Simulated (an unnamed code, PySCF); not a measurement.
(3E)-penta-1,3-diene (C₅H₈), SMILES C(/C=C/C)=C. Atoms are numbered in the order given.

```xyz
13

C      0.2591     2.5360     0.0000
C     -0.3945     1.3626     0.0000
C      0.2479     0.0561     0.0000
C     -0.4157    -1.1144     0.0000
C      0.2177    -2.4698     0.0000
H      1.3531     2.5771     0.0000
H     -0.2745     3.4893     0.0000
H     -1.4916     1.3620     0.0000
H      1.3456     0.0480     0.0000
H     -1.5134    -1.0874     0.0000
H     -0.0924    -3.0561    -0.8834
H      1.3166    -2.4066     0.0000
H     -0.0924    -3.0561     0.8834
```

Geometry: B3LYP-D3(BJ)/def2-SVP. One conformer was computed; it need not be the lowest.

Two levels are set side by side: PBE-D3(BJ)/def2-SVP (unnamed code) and B3LYP-D3(BJ)/def2-SVP (unnamed code). Each level has its own optimised geometry; the coordinates shown are those of the second. Frequencies come from the Hessian of PySCF at each geometry. Differences are taken from unrounded values.

| quantity | B3LYP-D3(BJ) |
|---|---|
| mean bond length (Å) | 1.203 |
| bond C1–C2 (Å) | 1.343 |
| bond C2–C3 (Å) | 1.456 |
| bond C3–C4 (Å) | 1.346 |
| bond C4–C5 (Å) | 1.496 |
| bond C1–H6 (Å) | 1.095 |
| bond C1–H7 (Å) | 1.093 |
| bond C2–H8 (Å) | 1.097 |
| bond C3–H9 (Å) | 1.098 |
| bond C4–H10 (Å) | 1.098 |
| bond C5–H11 (Å) | 1.105 |
| bond C5–H12 (Å) | 1.101 |
| bond C5–H13 (Å) | 1.105 |
| highest harmonic wavenumber (cm⁻¹) | 3235 |
| mean harmonic wavenumber (cm⁻¹) | 1499 |
| zero-point energy (kcal/mol) | 70.73 |

Problem. What does PBE-D3(BJ) give, and how far is it from B3LYP-D3(BJ)? (An estimate is asked for; the answer gives what the named calculation found.)

Solution. 
```tsv
quantity	PBE-D3(BJ)	PBE-D3(BJ) minus B3LYP-D3(BJ)
mean bond length (Å)	1.209	0.007
bond C1–C2 (Å)	1.353	0.010
bond C2–C3 (Å)	1.454	-0.002
bond C3–C4 (Å)	1.356	0.011
bond C4–C5 (Å)	1.495	-0.001
bond C1–H6 (Å)	1.103	0.008
bond C1–H7 (Å)	1.100	0.008
bond C2–H8 (Å)	1.106	0.008
bond C3–H9 (Å)	1.106	0.009
bond C4–H10 (Å)	1.106	0.008
bond C5–H11 (Å)	1.112	0.008
bond C5–H12 (Å)	1.108	0.007
bond C5–H13 (Å)	1.112	0.008
highest harmonic wavenumber (cm⁻¹)	3176	-59
mean harmonic wavenumber (cm⁻¹)	1460	-40
zero-point energy (kcal/mol)	68.86	-1.87
```

Exact exchange shortens and stiffens bonds; PBE has none. Differences between two approximate levels are no errors against the true value.
